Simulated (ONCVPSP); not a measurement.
# How hard is this Ar (Z = 18) ONCV potential?

argon, optimised norm-conserving Vanderbilt (ONCV), made with ONCVPSP 4.0.1 (PW91, scalar-relativistic). Core [Ne], reference 3s2 3p6. Waves: 3s: rc 1.20 bohr, ncon 3, nbas 8, qcut 6.7 1/bohr, 3 projectors, debl 0.7 Ha; 3p: rc 1.10 bohr, ncon 4, nbas 9, qcut 6.9 1/bohr, 2 projectors, debl 0.4 Ha; d scattering state at 0.05 Ha: rc 1.05 bohr, ncon 4, nbas 8, qcut 10 1/bohr, 2 projectors, debl 1.6 Ha. Local part: polynomial inside 0.85 bohr (lpopt 5, dvloc0 0 Ha). Core correction: Teter function, fcfact 2.75, rcfact 1.3.

In the s channel the program set the typed energies aside and used -0.894, 0.250, 0.950 Ha.

Problem. For each optimised wave give the share of its norm inside rc, the residual kinetic energy above qcut (Ha) and the cutoffs (Ha) for errors of 10, 1, 0.1 and 0.01 mHa per electron.

Solution.

```json
{"wave": "3s", "norm inside rc": "0.392", "residual KE": "1.5e-04", "10 mHa": "14.1", "1 mHa": "18.8", "0.1 mHa": "24.2", "0.01 mHa": "120.5"}
{"wave": "s projector 2", "norm inside rc": "0.062", "residual KE": "5.0e-05", "10 mHa": "10.8", "1 mHa": "16.5", "0.1 mHa": "20.9", "0.01 mHa": "81.7"}
{"wave": "s projector 3", "norm inside rc": "0.055", "residual KE": "6.9e-05", "10 mHa": "11.6", "1 mHa": "17.2", "0.1 mHa": "21.8", "0.01 mHa": "116.0"}
{"wave": "3p", "norm inside rc": "0.216", "residual KE": "9.5e-05", "10 mHa": "6.7", "1 mHa": "15.2", "0.1 mHa": "23.8", "0.01 mHa": "154.6"}
{"wave": "p projector 2", "norm inside rc": "0.002", "residual KE": "5.1e-06", "10 mHa": "1.2", "1 mHa": "4.3", "0.1 mHa": "7.1", "0.01 mHa": "16.8"}
{"wave": "d projector 1", "norm inside rc": "0.000", "residual KE": "3.5e-07", "10 mHa": "0.1", "1 mHa": "3.1", "0.1 mHa": "16.3", "0.01 mHa": "32.0"}
{"wave": "d projector 2", "norm inside rc": "0.144", "residual KE": "6.1e-04", "10 mHa": "35.3", "1 mHa": "47.8", "0.1 mHa": "78.2", "0.01 mHa": "174.1"}
```

The occupied waves need 19 Ha and 24 Ha for 1 and 0.1 mHa. Rows with under 1 % of the norm inside rc give no meaningful cutoff. The cutoffs count occupied waves only; projector 2 of the d channel, the hardest unoccupied one, needs 48 Ha at the loose tolerance. Note: ghosts flagged at negative energy: s at -236.4 eV; GHOST(+) flags only above 600 eV. A true bound ghost makes a file unfit for plane-wave use.

Cost: the ONCVPSP run behind this took 7 s (wall time) on one thread (processor not recorded).
